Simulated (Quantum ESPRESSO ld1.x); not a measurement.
Species: Am I. Configuration: [Rn] 5f7 7s2 (the NIST ground configuration).

Method: scalar-relativistic Kohn-Sham, LDA (Slater exchange, Perdew-Zunger correlation), spin-polarised, spherical densities, point nucleus; open shells are filled with parallel spins first; computed with ld1.x of Quantum ESPRESSO 7.5.

Energy parts (eV):
part                      energy
total                  -826565.2
kinetic                 987544.1
electron-nucleus      -2107289.4
Hartree                 306404.6
exchange-correlation    -13224.5

Orbitals (lengths in bohr, moments of r in powers of bohr; <r^-3> diverges for s and p1/2):
orbital,occ.,eigenvalue (eV),<r^-3>
1s up,1,-125568,-
1s down,1,-125568,-
2s up,1,-23769.2,-
2s down,1,-23769.1,-
2p up,3,-19503.1,54520
2p down,3,-19503.0,54520
3s up,1,-6061.65,-
3s down,1,-6060.96,-
3p up,3,-4887.74,13390
3p down,3,-4887.03,13390
3d up,5,-3923.38,1443
3d down,5,-3922.81,1444
4s up,1,-1571.34,-
4s down,1,-1570.82,-
4p up,3,-1188.64,3584
4p down,3,-1188.17,3584
4d up,5,-822.539,354.3
4d down,5,-822.019,354.3
4f up,7,-440.597,80.31
4f down,7,-439.870,80.32
5s up,1,-353.673,-
5s down,1,-351.400,-
5p up,3,-233.360,882.1
5p down,3,-230.493,889.6
5d up,5,-112.090,71.68
5d down,5,-108.684,72.44
5f up,7,-3.7083,7.261
5f down,0,-0.4769,6.708
6s up,1,-52.1479,-
6s down,1,-48.8138,-
6p up,3,-23.8617,136.1
6p down,3,-21.3594,127.8
7s up,1,-4.2267,-
7s down,1,-3.8066,-

The highest occupied level is 5f up at -3.708 eV. Summed over all electrons, <r^2> = 95.11 bohr^2, which gives a Langevin (diamagnetic) susceptibility term of -75.3 x 10^-6 cm^3/mol. Spin moment in Bohr magnetons: 7. For comparison, the ionisation energy in NIST's Atomic Spectra Database is 5.974 eV (measured). In exact Kohn-Sham theory the highest level is minus the ionisation energy, but local and semilocal functionals leave it too shallow, through self-interaction and a potential that decays too fast; potentials with the right tail come closer. The density falls to 0.001 e/bohr^3 at r = 5.16 bohr.

Run on one thread of a shared host, so times are rough (Intel(R) Xeon(R) Processor @ 2.60GHz): 1.1 s of CPU time, 1.1 s wall, 30 iterations on 2145 mesh points.

Beside tabulated values, note that scalar-relativistic runs lack spin-orbit coupling.
